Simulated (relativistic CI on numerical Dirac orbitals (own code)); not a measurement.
# Line list: Electric-dipole lines, Es⁴⁶⁺

Method of calculation: Dirac-Coulomb-Breit CI, separate exchange-only KLI orbitals for each configuration, model QED, unscaled Slater integrals (own radial code, finite nucleus).

CI space (outside the closed core [Ar] 3d10): 4s2.4p6.4d10.4f7, 4s2.4p6.4d9.4f8, 4s2.4p6.4d10.4f6.5s, 4s2.4p5.4d10.4f8, 4s2.4p6.4d10.4f6.5p, 4s2.4p6.4d10.4f5.5s2, 4s.4p6.4d10.4f8, 4s2.4p6.4d10.4f6.6s, 4p6.4d10.4f9, 4p6.4d10.4f7.5s2. Levels of other configurations are missing.

```
λ vac (Å)                           Lower                          Upper   A (s⁻¹)  log gf  S velocity/length
   30.737    4s2.4p6.4d10.4f7 4D°_7/2 [1]   4s2.4p6.4d9.4f8 4F_7/2 [400]  9.13e+09   -1.99               0.86
   30.753    4s2.4p6.4d10.4f7 4D°_7/2 [1]   4s2.4p6.4d9.4f8 6D_9/2 [398]  1.40e+12    0.30               0.86
   30.782    4s2.4p6.4d10.4f7 4D°_7/2 [1]   4s2.4p6.4d9.4f8 2G_9/2 [395]  7.97e+10   -0.95               0.85
   30.812    4s2.4p6.4d10.4f7 4D°_7/2 [1]   4s2.4p6.4d9.4f8 4F_9/2 [391]  3.46e+11   -0.31               0.88
   31.055    4s2.4p6.4d10.4f7 4D°_7/2 [1]   4s2.4p6.4d9.4f8 6D_5/2 [376]  9.46e+09   -2.09               0.67
   31.079    4s2.4p6.4d10.4f7 4D°_7/2 [1]   4s2.4p6.4d9.4f8 4F_9/2 [374]  6.99e+09   -1.99               0.84
   31.211    4s2.4p6.4d10.4f7 4D°_7/2 [1]   4s2.4p6.4d9.4f8 6F_9/2 [364]  9.68e+09   -1.85               0.91
   31.352    4s2.4p6.4d10.4f7 4D°_7/2 [1]   4s2.4p6.4d9.4f8 4H_9/2 [358]  1.08e+10   -1.80               0.92
   31.796    4s2.4p6.4d10.4f7 8S°_7/2 [2]   4s2.4p6.4d9.4f8 6D_9/2 [398]  1.44e+11   -0.66               0.82
   31.858    4s2.4p6.4d10.4f7 8S°_7/2 [2]   4s2.4p6.4d9.4f8 4F_9/2 [391]  8.41e+10   -0.89               0.89
   32.118    4s2.4p6.4d10.4f7 4D°_7/2 [1]   4s2.4p6.4d9.4f8 4F_9/2 [339]  7.55e+09   -1.93               0.88
   32.144    4s2.4p6.4d10.4f7 8S°_7/2 [2]   4s2.4p6.4d9.4f8 4F_9/2 [374]  2.54e+10   -1.41               0.87
   32.202    4s2.4p6.4d10.4f7 8S°_7/2 [2]   4s2.4p6.4d9.4f8 6F_7/2 [368]  1.02e+10   -1.90               0.83
   32.285    4s2.4p6.4d10.4f7 8S°_7/2 [2]   4s2.4p6.4d9.4f8 6F_9/2 [364]  1.56e+10   -1.61               0.84
   32.378    4s2.4p6.4d10.4f7 4H°_9/2 [4]   4s2.4p6.4d9.4f8 6D_9/2 [398]  3.84e+10   -1.22               0.88
   32.437    4s2.4p6.4d10.4f7 8S°_7/2 [2]   4s2.4p6.4d9.4f8 4H_9/2 [358]  5.75e+10   -1.04               0.89
   32.443    4s2.4p6.4d10.4f7 4H°_9/2 [4]   4s2.4p6.4d9.4f8 4F_9/2 [391]  1.08e+10   -1.77               0.78
   32.558    4s2.4p6.4d10.4f7 4D°_5/2 [3]   4s2.4p6.4d9.4f8 4H_7/2 [384]  8.07e+09   -1.99               0.81
   32.573    4s2.4p6.4d10.4f7 4H°_9/2 [4]  4s2.4p6.4d9.4f8 6G_11/2 [383]  4.14e+10   -1.10               0.88
   32.675    4s2.4p6.4d10.4f7 4H°_9/2 [4]  4s2.4p6.4d9.4f8 6G_11/2 [379]  5.90e+10   -0.95               0.87
   32.679    4s2.4p6.4d10.4f7 4D°_7/2 [1]   4s2.4p6.4d9.4f8 4F_9/2 [334]  1.08e+11   -0.76               0.88
   32.679    4s2.4p6.4d10.4f7 4D°_7/2 [6]   4s2.4p6.4d9.4f8 6D_9/2 [398]  3.85e+10   -1.21               0.89
   32.698    4s2.4p6.4d10.4f7 8S°_7/2 [2]   4s2.4p6.4d9.4f8 4G_9/2 [350]  4.84e+10   -1.11               0.87
   32.712    4s2.4p6.4d10.4f7 4D°_7/2 [6]   4s2.4p6.4d9.4f8 2G_9/2 [395]  3.69e+10   -1.23               0.88
   32.713   4s2.4p6.4d10.4f7 4H°_11/2 [7]  4s2.4p6.4d9.4f8 4H_11/2 [399]  1.84e+10   -1.45               0.85
   32.722   4s2.4p6.4d10.4f7 4K°_17/2 [5]  4s2.4p6.4d9.4f8 4L_19/2 [382]  2.57e+10   -1.08               0.88
   32.728   4s2.4p6.4d10.4f7 4H°_11/2 [7]  4s2.4p6.4d9.4f8 4H_13/2 [397]  1.59e+10   -1.45               0.90
   32.745    4s2.4p6.4d10.4f7 4D°_7/2 [6]   4s2.4p6.4d9.4f8 4F_9/2 [391]  1.24e+10   -1.70               0.85
   32.806    4s2.4p6.4d10.4f7 4D°_5/2 [3]   4s2.4p6.4d9.4f8 4F_7/2 [366]  4.41e+10   -1.24               0.88
   32.930   4s2.4p6.4d10.4f7 4K°_17/2 [5]  4s2.4p6.4d9.4f8 4L_19/2 [371]  2.26e+10   -1.13               0.94
   32.971   4s2.4p6.4d10.4f7 2I°_13/2 [8]  4s2.4p6.4d9.4f8 4I_15/2 [385]  3.40e+10   -1.05               0.88
   32.972   4s2.4p6.4d10.4f7 4H°_11/2 [7]  4s2.4p6.4d9.4f8 4H_13/2 [381]  1.27e+10   -1.54               0.89
   32.989    4s2.4p6.4d10.4f7 4H°_9/2 [4]  4s2.4p6.4d9.4f8 6F_11/2 [361]  3.67e+10   -1.14               0.89
   33.125   4s2.4p6.4d10.4f7 2G°_9/2 [10]  4s2.4p6.4d9.4f8 6G_11/2 [383]  1.38e+10   -1.56               0.88
   33.193  4s2.4p6.4d10.4f7 4K°_15/2 [11]  4s2.4p6.4d9.4f8 4I_15/2 [385]  1.42e+10   -1.42               0.86
   33.225    4s2.4p6.4d10.4f7 4H°_9/2 [4]  4s2.4p6.4d9.4f8 8D_11/2 [354]  9.92e+09   -1.71               0.86
   33.248  4s2.4p6.4d10.4f7 4H°_11/2 [12]  4s2.4p6.4d9.4f8 4H_13/2 [397]  5.24e+10   -0.92               0.91
   33.446   4s2.4p6.4d10.4f7 4D°_5/2 [13]   4s2.4p6.4d9.4f8 4H_7/2 [384]  1.54e+10   -1.69               0.87
   33.460  4s2.4p6.4d10.4f7 4K°_15/2 [11]  4s2.4p6.4d9.4f8 4K_17/2 [367]  1.05e+10   -1.50               0.92
   33.489    4s2.4p6.4d10.4f7 4H°_9/2 [4]  4s2.4p6.4d9.4f8 6G_11/2 [345]  8.16e+09   -1.78               0.89
   33.499  4s2.4p6.4d10.4f7 4H°_11/2 [12]  4s2.4p6.4d9.4f8 4H_13/2 [381]  1.04e+10   -1.61               0.87
   33.530    4s2.4p6.4d10.4f7 4D°_5/2 [3]   4s2.4p6.4d9.4f8 6P_7/2 [343]  9.71e+09   -1.88               0.81
   33.598   4s2.4p6.4d10.4f7 4K°_17/2 [5]  4s2.4p6.4d9.4f8 6K_19/2 [348]  9.12e+09   -1.51               0.90
   33.685   4s2.4p6.4d10.4f7 2I°_13/2 [8]  4s2.4p6.4d9.4f8 8G_15/2 [352]  6.78e+09   -1.73               0.86
   33.756  4s2.4p6.4d10.4f7 4H°_13/2 [15]  4s2.4p6.4d9.4f8 4I_15/2 [378]  1.16e+10   -1.50               0.83
```

Terms are leading LS components. Brackets give the number of a level in order of energy, since labels repeat. The list gives strong lines, with weight on those to low levels, among the lowest 400 of 8893 levels, so that lines to higher ones, which can be the strongest, are missing. Levels whose partners in the same complex of configurations lie outside the list can be far off, and so can their lines. Rates are taken at the computed energies, electric ones in the length gauge. A velocity-to-length ratio far from 1 marks an uncertain rate.

At this charge energies of transitions that change n are usually good to better than 1 %, and those within a shell (Δn = 0) to a few per cent.

(1) From the table, what is the radiative lifetime of 4s2.4p6.4d9.4f8 6D_9/2?

Answers

(1) The listed rates from this level add up to about 1.62e+12 s⁻¹, 99 % of its decay; with all channels τ = 6.10e-13 s.

LS names give the leading component of a level, which can be under half, so a name can repeat, a term be missing and a line seem to break the LS rules.

Timing: the calculation behind this needed 9.3 s on one thread (processor not recorded).
